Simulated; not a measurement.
All-electron atom: the plutonium ion Pu8+ in [Hg] 5f3 6p3 (the NIST ground configuration). Method: Dirac Kohn-Sham, exchange-only PBE, spin-unpolarised, spherical densities, finite nucleus; open shells fill j = l - 1/2 first; Fermi nuclear charge, rms radius 5.8948 fm; computed with a radial shooting solver on a logarithmic mesh with Libxc functionals.

Radial electron density D(r) = 4 pi r^2 rho(r):

| r (bohr) | D(r) (e/bohr) |
|---|---|
| 0.001106 | 29.28 |
| 0.001475 | 41.67 |
| 0.001967 | 57.86 |
| 0.002624 | 77.85 |
| 0.0035 | 100.5 |
| 0.004705 | 123.5 |
| 0.006275 | 140.8 |
| 0.00837 | 147.7 |
| 0.01116 | 142.4 |
| 0.01501 | 131.5 |
| 0.02002 | 131.3 |
| 0.0267 | 152.1 |
| 0.03561 | 178.6 |
| 0.0475 | 177.6 |
| 0.06386 | 152.0 |
| 0.08517 | 156.3 |
| 0.1136 | 178.5 |
| 0.1515 | 145.6 |
| 0.2037 | 111.1 |
| 0.2717 | 129.3 |
| 0.3624 | 101.0 |
| 0.4833 | 52.38 |
| 0.6446 | 41.03 |
| 0.8667 | 28.87 |
| 1.156 | 15.06 |
| 1.542 | 6.772 |
| 2.056 | 1.735 |
| 2.765 | 0.1560 |
| 3.687 | 0.003842 |

D(r) has 4 maxima, at r = 0.00850, 0.0408, 0.115, 0.281 bohr, and minima at 0.0175, 0.0720, 0.202 bohr, inside which lie 2.08, 10.89, 30.21 electrons.

The calculation behind this took 0.24 s (wall time) on one thread (processor not recorded).
